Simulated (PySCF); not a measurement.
H3Si, SMILES [SiH3+], charge +1. Atoms are numbered in the order given.

```xyz
4

Si     0.0000     0.0000     0.0000
H      1.4722     0.0000     0.0000
H     -0.7361     1.2750     0.0000
H     -0.7361    -1.2750     0.0000
```
Charge +1, spin multiplicity 1.

Coordinates come from a PBE0-D3(BJ)/def2-TZVPD optimisation.

Level of theory: M06-2X/def2-TZVPD run with PySCF.

Mulliken values depend strongly on the basis, most of all with diffuse functions as here. ESP charges are fitted to the potential on shells at 1.4 to 2.0 van der Waals radii. Atomic charges (e):

```tsv
atom	ESP fit	meta-Löwdin	IAO	Mulliken
Si1	1.01	0.94	1.04	0.62
H2	0.00	0.02	-0.01	0.13
H3	0.00	0.02	-0.01	0.13
H4	0.00	0.02	-0.01	0.13
```
